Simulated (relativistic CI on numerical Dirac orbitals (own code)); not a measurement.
## Energy levels of Se XVIII

These numbers are calculated, not measured: Dirac-Coulomb-Breit CI, separate exchange-only KLI orbitals for each configuration, model QED (radiative potential, 1s self-energy scaled to tabulated hydrogen-like ionisation energies), unscaled Slater integrals (own radial code, finite nucleus).

CI space (outside the closed core [Ne]): 3s2 3p5, 3s 3p6, 3s2 3p4 3d, 3s 3p5 3d, 3p6 3d, 3s 3p4 3d2, 3s2 3p4 4s, 3s2 3p3 3d 4p, 3p6 4s, 3s2 3p4 4p, 3p6 4p, 3s 3p4 3d 4s, 3s2 3p4 4d, 3s 3p5 4s, 3s2 3p4 4f, 3s 3p5 4p, 3p5 3d 4p, 3s 3p5 4d, 3s 3p5 4f, 3s2 3p4 5s, 3s2 3p4 5p, 3s2 3p4 5d, 3s2 3p3 4s 4p, 3s2 3p4 5f, 3s2 3p4 5g, 3s 3p4 4s2, 3s 3p5 5s, 3s 3p5 5p, 3s2 3p3 3d2, 3s2 3p2 3d3, 3s 3p3 3d3, 3s2 3p2 3d2 4s, 3s2 3p2 3d2 4p, 3s2 3p2 3d2 4d, 3p5 3d2, 3p4 3d3, 3p4 3d2 4s, 3p4 3d2 4p, 3p4 3d2 4d, 3s2 3p3 3d 4s, 3s 3p3 3d2 4s, 3s2 3p2 3d 4s2, 3s2 3p2 3d 4s 4p, 3s2 3p2 3d 4s 4d, 3p5 3d 4s, 3p4 3d 4s2, 3p4 3d 4s 4p, 3p4 3d 4s 4d, 3s2 3p3 4s2, 3s 3p3 3d 4s2, 3s2 3p2 4s2 4p, 3s2 3p2 4s2 4d, 3s2 3p3 4p2, 3s2 3p2 3d 4p2, 3s 3p3 3d 4p2, 3s2 3p2 4s 4p2, 3s2 3p2 4p3, 3s2 3p2 4p2 4d. Double excitations out of closed p, d and f shells are left out; levels of such configurations are missing from the list, as are those of other unlisted configurations, and high levels can miss mixing partners. These lack a partner that the ground configuration has and come out too high: 3s2 3p4 4f, 3s 3p5 4p, 3s 3p5 4d, 3s 3p5 4f, 3s2 3p4 5s.

The lowest level is 3s2 3p5 2P°_3/2, with 97 % of that term; Hund's rules for 3s2 3p5 give 2P° with J = 3/2, in agreement.

| No. | Configuration | Term | J | E (cm⁻¹) | % | Landé g | Lifetime (s) |
| --- | --- | --- | --- | --- | --- | --- | --- |
| 1 | 3s2 3p5 | 2P° | 3/2 | 0 | 97 | 1.332 |  |
| 2 | 3s2 3p5 | 2P° | 1/2 | 65354 | 97 | 0.663 | 2.00e-04 |
| 3 | 3s 3p6 | 2S | 1/2 | 504139 | 71 | 2.001 | 9.17e-11 |
| 4 | 3p4(3P) 3d | 4D | 5/2 | 636889 | 82 | 1.345 | 2.91e-08 |
| 5 | 3p4(3P) 3d | 4D | 3/2 | 639606 | 76 | 1.185 | 1.53e-08 |
| 6 | 3p4(3P) 3d | 4D | 7/2 | 641968 | 85 | 1.399 | 3.51e-03 |
| 7 | 3p4(3P) 3d | 4D | 1/2 | 648275 | 71 | 0.291 | 6.01e-09 |
| 8 | 3p4(3P) 3d | 4F | 9/2 | 681345 | 83 | 1.299 | 7.55e-03 |
| 9 | 3p4(3P) 3d | 4F | 7/2 | 692614 | 44 | 1.136 | 6.03e-03 |
| 10 | 3p4(1D) 3d | 2P | 1/2 | 697786 | 70 | 0.528 | 3.68e-09 |
| 11 | 3p4(1S) 3d | 2D | 3/2 | 705517 | 45 | 0.959 | 1.18e-09 |
| 12 | 3p4(3P) 3d | 4P | 1/2 | 714854 | 88 | 2.492 | 2.13e-10 |
| 13 | 3p4(3P) 3d | 4F | 5/2 | 718159 | 86 | 1.045 | 1.00e-09 |
| 14 | 3p4(1D) 3d | 2P | 3/2 | 720742 | 38 | 1.173 | 1.38e-09 |
| 15 | 3p4(3P) 3d | 4F | 3/2 | 726425 | 48 | 0.739 | 4.89e-10 |
| 16 | 3p4(3P) 3d | 4F | 7/2 | 737227 | 42 | 1.165 | 3.16e-04 |
| 17 | 3p4(3P) 3d | 4P | 5/2 | 738193 | 54 | 1.373 | 1.54e-09 |
| 18 | 3p4(3P) 3d | 4P | 3/2 | 748671 | 43 | 1.417 | 7.20e-09 |
| 19 | 3p4(1D) 3d | 2D | 5/2 | 757319 | 56 | 1.301 | 1.84e-09 |
| 20 | 3p4(1D) 3d | 2G | 7/2 | 761979 | 58 | 0.994 | 3.33e-04 |
| 21 | 3p4(1D) 3d | 2G | 9/2 | 767645 | 83 | 1.143 | 3.00e-04 |
| 22 | 3p4(3P) 3d | 2F | 5/2 | 772744 | 84 | 0.931 | 1.73e-09 |
| 23 | 3p4(1D) 3d | 2F | 5/2 | 805133 | 77 | 0.932 | 6.79e-10 |
| 24 | 3p4(1D) 3d | 2F | 7/2 | 822598 | 92 | 1.140 | 1.52e-04 |
| 25 | 3p4(1S) 3d | 2D | 3/2 | 856798 | 79 | 0.817 | 6.61e-11 |
| 26 | 3p4(1S) 3d | 2D | 5/2 | 886809 | 76 | 1.183 | 1.52e-10 |
| 27 | 3p4(1D) 3d | 2S | 1/2 | 890160 | 67 | 1.961 | 3.23e-12 |
| 28 | 3p4(3P) 3d | 2P | 3/2 | 926824 | 77 | 1.233 | 3.73e-12 |
| 29 | 3p4(3P) 3d | 2D | 5/2 | 931486 | 94 | 1.192 | 3.23e-12 |
| 30 | 3p4(3P) 3d | 2P | 1/2 | 951463 | 93 | 0.721 | 3.89e-12 |
| 31 | 3p4(3P) 3d | 2D | 3/2 | 989001 | 83 | 0.865 | 3.31e-12 |
| 32 | 3s 3p5 3d | 4P° | 1/2 | 1114211 | 82 | 2.642 | 1.20e-10 |
| 33 | 3s 3p5 3d | 4P° | 3/2 | 1123650 | 80 | 1.713 | 1.19e-10 |
| 34 | 3s 3p5 3d | 4P° | 5/2 | 1141688 | 75 | 1.578 | 1.16e-10 |
| 35 | 3s 3p5 3d | 4F° | 9/2 | 1169892 | 86 | 1.332 | 7.03e-11 |
| 36 | 3s 3p5 3d | 4F° | 7/2 | 1174213 | 74 | 1.246 | 6.99e-11 |
| 37 | 3s 3p5 3d | 4F° | 5/2 | 1184538 | 69 | 1.066 | 6.63e-11 |
| 38 | 3s 3p5 3d | 4F° | 3/2 | 1196869 | 69 | 0.527 | 6.29e-11 |
| 39 | 3s 3p5 3d | 4D° | 7/2 | 1223653 | 51 | 1.322 | 8.84e-11 |
| 40 | 3s 3p5 3d | 4D° | 1/2 | 1223952 | 64 | 0.095 | 7.09e-11 |
| 41 | 3s 3p5 3d | 4D° | 5/2 | 1233491 | 44 | 1.266 | 7.39e-11 |
| 42 | 3s 3p5 3d | 4D° | 3/2 | 1235787 | 60 | 1.105 | 7.19e-11 |
| 43 | 3s 3p5 3d | 2F° | 7/2 | 1237849 | 48 | 1.226 | 9.48e-11 |
| 44 | 3s 3p5 3d | 2D° | 5/2 | 1246078 | 37 | 1.136 | 1.29e-10 |
| 45 | 3s 3p5 3d | 2D° | 3/2 | 1253022 | 56 | 0.921 | 7.09e-11 |

Energies count from the lowest computed level; ° marks odd parity; lifetimes are radiative, by E1, M1, E2, M2, E3 decay to levels of this space only. Percentages are summed over parent terms; the parents shown are those of the largest component, closed shells are left out there.

The mean weight of the leading LS term, summed over parents, in these 45 levels is 70 %, and that of the leading jj configuration (from the same eigenvectors) 61 %.

At this charge energies of transitions that change n are usually good to better than 1 %, and those within a shell (Δn = 0) to a few per cent.

LS names give the leading component of a level, which can be under half, so a name can repeat, a term be missing and a line seem to break the LS rules.

Run time: the run behind this needed 6 s of wall time on one thread of AMD EPYC 9R45 (Zen 5). The host was shared with other jobs, which can slow a run.
